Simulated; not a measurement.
These are the eigenvalues of the occupied orbitals of an atom or ion with whole-number occupations (hartree). Method: Dirac Kohn-Sham, PBE, spin-unpolarised, spherical densities, point nucleus; computed with a radial shooting solver on a logarithmic mesh with Libxc functionals.

| orbital | eigenvalue |
|---|---|
| 1s1/2 | -4980.122 |
| 2s1/2 | -954.8677 |
| 2p1/2 | -922.1468 |
| 2p3/2 | -728.3533 |
| 3s1/2 | -247.4565 |
| 3p1/2 | -232.6783 |
| 3p3/2 | -187.2777 |
| 3d3/2 | -164.6717 |
| 3d5/2 | -155.8305 |
| 4s1/2 | -66.95702 |
| 4p1/2 | -60.19433 |
| 4p3/2 | -47.98272 |
| 4d3/2 | -37.47191 |
| 4d5/2 | -35.28401 |
| 4f5/2 | -21.43800 |
| 4f7/2 | -20.83831 |
| 5s1/2 | -16.97085 |
| 5p1/2 | -14.22656 |
| 5p3/2 | -11.11661 |
| 5d3/2 | -7.13407 |
| 5d5/2 | -6.66878 |
| 6s1/2 | -4.11888 |
| 6p1/2 | -3.25279 |
| 6p3/2 | -2.66284 |
| 5f5/2 | -2.30262 |
| 5f7/2 | -2.23153 |
| 6f5/2 | -0.74055 |
| 6f7/2 | -0.73435 |

Which element is it, and in what charge state? The configuration may be excited. Open shells, if any, are shared by 2j + 1.

Answer. Z = 98, californium, charge +4: Cf4+ in [Hg] 5f8 6p4 6f2. The list shows which subshells hold electrons but not how many an open one holds; the 1s level, -4980.1 hartree, gives Z - s = 99.8 by -(Z - s)^2/2, which with screening and relativity narrows Z to a few neighbours, and the depths of the outer levels then fix element, charge and occupations together.

The calculation behind this needed 0.24 s of wall time on one thread (processor not recorded).
